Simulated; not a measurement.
Series: H-ended zinc-blende GaP [110] rods of face-fused cages. Gas-phase values, no solvent. Each species was relaxed from one start; no search for lower structures was made at this level.

Level of theory: PBE-D3(BJ)/def2-SVP. All candidates: neutral, multiplicity 1.

HOMO–LUMO gap: 3.78 eV
LUMO: -1.99 eV
dipole moment: 11.67 D

Say which member has these values.
(A) Ga11P11H28 rod of 4 cages
(B) Ga7P7H20 rod of 2 cages
(C) Ga15P15H36 rod of 6 cages
(D) Ga19P19H44 rod of 8 cages

B, Ga7P7H20 rod of 2 cages. The others give Ga19P19H44 rod of 8 cages: 1.36 eV, -3.24 eV, 49.29 D; Ga15P15H36 rod of 6 cages: 1.94 eV, -2.92 eV, 35.52 D; Ga11P11H28 rod of 4 cages: 2.67 eV, -2.54 eV, 22.98 D
